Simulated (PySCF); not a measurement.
An unknown is described by computed data only.

Elements present: C, H, O and Si. Monoisotopic mass: 127.9930 u.

| Item | Value |
| --- | --- |
| UV, strongest line | among the 8 lowest singlet transitions: S6 at 6.05 eV (205 nm, f = 0.237) [TDDFT CAM-B3LYP/def2-SVPD] |
| 1H NMR | chemical shifts (computed TMS as zero) by class: 10.23 (1 H), 6.67 (1 H), 5.27 (2 H) ppm [GIAO PBE0/pcSseg-1] |
| 13C NMR | chemical shifts (computed TMS as zero) by class: 213.5 (1 C), 199.0 (1 C), 173.0 (1 C), 164.6 (1 C) ppm [GIAO PBE0/pcSseg-1] |
| UV, first state | lowest singlet excitation: 3.11 eV (398 nm, f = 0.000) [TDDFT CAM-B3LYP/def2-SVPD] |
| Polarisability | 81.4 au [CAM-B3LYP/def2-SVPD] |
| Dipole | 2.28 D [CAM-B3LYP/def2-SVPD] |
| Rotational structure | rotational constants A, B, C: 3.263, 1.291, 0.935 GHz [GFN2-xTB] |

Electronic properties: PySCF, gas phase, density fitting. Levels stand in brackets. Isolated species at its GFN2-xTB geometry (one conformer only). GFN2-xTB frequencies show an imaginary mode (25i cm⁻¹), so this geometry is no minimum at that level. NMR values are class means; diastereotopic atoms form classes of their own.

Q: Which formula fits the mass and the elements?

A: C4H4O3Si (calculated 127.9930). No other formula that holds each of these elements comes within 0.0003 u with a fitting electron parity and a possible valence count.

Q: Propose a structure and show how it fits.

A: Numbering: `[O:1]=[C:2]([OH:3])[C:4]1=[CH:5][SiH2:6][C:7]1=[O:8]`. Its formula, C4H4O3Si, gives 4 degrees of unsaturation: 1 ring and 3 π bonds in the structure found. 4 carbons fall into 4 classes; from least to most shielded: carbonyl carbon [C7] (213.5 ppm), alkene CH carbon [C5] (199.0 ppm), fully substituted alkene carbon [C4] (173.0 ppm), carboxylic acid carbon [C2] (164.6 ppm). Hydrogen classes from least to most shielded: 1 H on an alkene CH carbon, C5 (10.23 ppm), 1 H on an acid hydroxyl oxygen, O3 (6.67 ppm), 2 H on an SiH2 silicon, Si6 (5.27 ppm). S1 is mainly HOMO→LUMO (weight 0.80); the largest Löwdin shares of the orbital it empties are 0.45 on the carbonyl oxygen, 0.18 on the carbonyl carbon, 0.14 on the SiH2 silicon and 0.10 on the fully substituted alkene carbon, of the orbital it fills 0.35 on the alkene CH carbon, 0.19 on the fully substituted alkene carbon, 0.09 on the carboxylic acid carbon and 0.08 on the carbonyl oxygen. The optimised geometry has point group Cs and is an asymmetric top. Structure: `O=C(O)C1=C[SiH2]C1=O`. Computed isomers that give other values at the same levels: `O=C=C1CC(=O)[SiH2]O1` (13C chemical shifts (computed TMS as zero) by class: 254.6 (1 C), 248.0 (1 C), 91.2 (1 C), 41.8 (1 C) ppm); `O=COC1=C[SiH2]C1=O` (13C chemical shifts (computed TMS as zero) by class: 215.6 (1 C), 171.6 (1 C), 166.4 (1 C), 163.4 (1 C) ppm); `O=COC1=CC(=O)[SiH2]1` (13C chemical shifts (computed TMS as zero) by class: 222.4 (1 C), 196.5 (1 C), 164.3 (1 C), 149.0 (1 C) ppm). The assignments are read from this structure; whether some other isomer fits the data as well wasn't checked.

The values belong to the conformer `[O:1]=[C:2]([OH:3])[C:4]1=[CH:5][SiH2:6][C:7]1=[O:8]`: O1–C2–C4–C5 0°, H–O3–C2–O1 0°.

Wall times with 12 atoms in the input: PBE0/pcSseg-1 NMR shielding (4 runs), 40 to 69 s each; TDDFT CAM-B3LYP/def2-SVPD, 74 s. They ran on one thread of Arm Neoverse N1 or Intel Xeon at 2.5 GHz. This isn't a like-for-like benchmark. The hosts were shared with other jobs, which can slow a run.
